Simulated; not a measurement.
From B to In: the atomisation energy (no zero-point term)

One atom is swapped for its congeners: C3H9BO3 (trimethyl borate) `COB(OC)OC`; C3H9AlO3 `C[O][Al]([O]C)[O]C`; C3H9GaO3 `C[O][Ga]([O]C)[O]C`; C3H9InO3 `C[O][In]([O]C)[O]C`. All are singlets with charge 0.

Shapes, held fixed at every level: PBE0-D4/def2-TZVP. Programs: an electronic-structure code. Values in eV.

```
                level  C3H9BO3  C3H9GaO3  C3H9InO3
r2SCAN0-D4/def2-TZVPP    67.58     61.22     58.93
   wB97X-V/def2-TZVPP    68.51     62.39     60.30
    B2PLYP/def2-TZVPP    67.88     61.64     59.45
     CCSD(T)/def2-SVP    65.57     59.29     56.90
      CCSD/def2-TZVPP    65.85     60.03     57.68
   CCSD(T)/def2-TZVPP    66.80     60.99     58.71
```

Estimate the column for C3H9AlO3 from its neighbours.

The mean of the neighbours at CCSD(T)/def2-TZVPP is 63.89 eV, against 63.79 from the run. All rows: r2SCAN0-D4/def2-TZVPP 64.35; wB97X-V/def2-TZVPP 65.41; B2PLYP/def2-TZVPP 64.75; CCSD(T)/def2-SVP 62.01; CCSD/def2-TZVPP 62.90; CCSD(T)/def2-TZVPP 63.79 eV. At CCSD(T)/def2-TZVPP the atomisation energy falls at every step, from 66.80 to 58.71 eV. Every level shows the same order. For atoms past krypton def2 sets carry core potentials with scalar relativity. Relativity is left out for Ga unless named. Correlated rows may include outer-core shells of Ga, In, which these sets cover unevenly. Spin-orbit coupling, which grows down the group, is left out (summed over each molecule's free atoms 0.04, 0.05, 0.11, 0.22 eV).

Run times: 20 timed runs behind this (inputs of 16 atoms) took 2.1 to 25 s of wall time each (median 8.5 s), on one NVIDIA H100 GPU, with 2 threads of AMD EPYC 7R13. Among them: r2SCAN0-D4/def2-TZVPP single point (4 runs), 2.5 to 14 s each; CCSD(T)/def2-TZVPP single point (4 runs), 18 to 25 s each. This isn't a like-for-like benchmark. The hosts and some GPUs were shared, so the times are rough. The program was a development build.
